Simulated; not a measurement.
Species: Hs IV. Configuration: [Rn] 5f12 6d6 7s1 (not the ground configuration). All-electron calculation, Dirac Kohn-Sham, PBE, spin-unpolarised, spherical densities, finite nucleus; open shells fill j = l - 1/2 first; Fermi nuclear charge, rms radius 5.97 fm (estimated from 0.836 A^(1/3) + 0.57 fm). Program: a radial shooting solver on a logarithmic mesh with Libxc functionals.

X-ray form factor f0, the Fourier transform of the density (f0(0) = 105):

sin(theta)/lambda (1/angstrom)  f0 (electrons)
0.05                                   103.971
0.1                                    101.103
0.15                                    96.938
0.2                                     92.102
0.25                                    87.102
0.3                                     82.250
0.4                                     73.487
0.5                                     66.079
0.6                                     59.841
0.8                                     50.065
1                                       42.890
1.25                                    36.301
1.5                                     31.264
2                                       23.467

Timing: the calculation behind this took 0.23 s of wall time on one thread (processor not recorded).
